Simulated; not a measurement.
Reactions of C$_{2}$H$_{8}$OSSn (`C[O][SnH2][S]C`).

Calculated with an electronic-structure code (gas phase, PBE0-D4/def2-TZVP geometries, no zero-point term in ΔE). CCSD(T)/CBS adds triple-zeta CCSD(T) − MP2 to the extrapolated MP2 energy (def2 sets, frozen cores). This one scheme is used for every species. DFT in def2-TZVPP. Elements past krypton have def2 core potentials. For Se, Sn, Ti outer-core shells are correlated without core-valence functions, which leaves a few kJ/mol of doubt a bond. Scalar relativity is left out up to krypton. Each species was taken in one conformer, which may not be the lowest.

```
                                                                                       reaction  CCSD(T)/CBS(def2) (kJ/mol)
                                        `C[O][SnH2][S]C` + `CBCC` → `C[S][SnH2][CH3]` + `CBCOC`                           ?
`C[O][SnH2][S]C` + `[NH2][Ti]([Cl])([Cl])[Cl]` → `C[O][SnH2][NH2]` + `C[S][Ti]([Cl])([Cl])[Cl]`                          33
                                   `C[O][SnH2][S]C` + `C=C(O)S` → `C[O][SnH2][SH]` + `C=C(O)SC`                         -11
                      `C[O][SnH2][S]C` + `C=N[SiH](N)Cl` → `C[O][SnH]([Cl])[S]C` + `C=N[SiH2]N`                           ?
                            `C[O][SnH2][S]C` + `C[O][Sn][F]` → `C[O][SnH2][F]` + `C[O][Sn][S]C`                          28
                                         `C[O][SnH2][S]C` + `O[SiH]` → `C[O][SnH3]` + `CS[Si]O`                         -55
                             `C[O][SnH2][S]C` + `N=C[SiH2]O` → `C[O][SnH2][CH]=N` + `CS[SiH2]O`                          13
              `C[O][SnH2][S]C` + `C[NH][Al]([F])[Cl]` → `C[NH][SnH2][O]C` + `C[S][Al]([F])[Cl]`                          48
                         `C[O][SnH2][S]C` + `C=C1N[SiH2]1` → `C=C1[SiH2]N1C` + `C[O][SnH2][SH]`                           3
                                `C[O][SnH2][S]C` + `C[Se]B(F)F` → `C[O][SnH2][Se]C` + `CSB(F)F`                           ?
```

Q: Fill in the missing values. (An estimate is asked.)

A: Computed: `C[O][SnH2][S]C` + `CBCC` → `C[S][SnH2][CH3]` + `CBCOC`: +62.7 kJ/mol; `C[O][SnH2][S]C` + `C=N[SiH](N)Cl` → `C[O][SnH]([Cl])[S]C` + `C=N[SiH2]N`: +8.1 kJ/mol; `C[O][SnH2][S]C` + `C[Se]B(F)F` → `C[O][SnH2][Se]C` + `CSB(F)F`: -30.4 kJ/mol.

Largest T1 diagnostic: 0.026, for `C[S][Ti]([Cl])([Cl])[Cl]`, so its coupled-cluster energy is less sure.

Wall times of runs on species here (4 to 14 atoms): PBE0-D4/def2-TZVPP single point (30 runs), 0.3 to 15 s each on 2 to 8 threads, plus one NVIDIA H100 GPU for 4 of the runs; PBE0-D4/def2-TZVP relaxation (30 runs), 2.1 s to 4.9 min each on 2 to 8 threads, plus one NVIDIA H100 GPU for 7 of the runs; CCSD(T)/def2-TZVPP single point (30 runs), 1 s to 10 min each on 2 to 8 threads, plus one NVIDIA H100 GPU for 9 of the runs; PBE0-D4/def2-TZVP vibrational analysis (21 runs), 6 s to 3.8 min each on 2 to 8 threads, plus one NVIDIA H100 GPU for one of the runs. They ran on various AMD EPYC, Arm Neoverse and Intel Xeon processors (where recorded). Some hosts and some GPUs were shared with other jobs. The program was a development build.
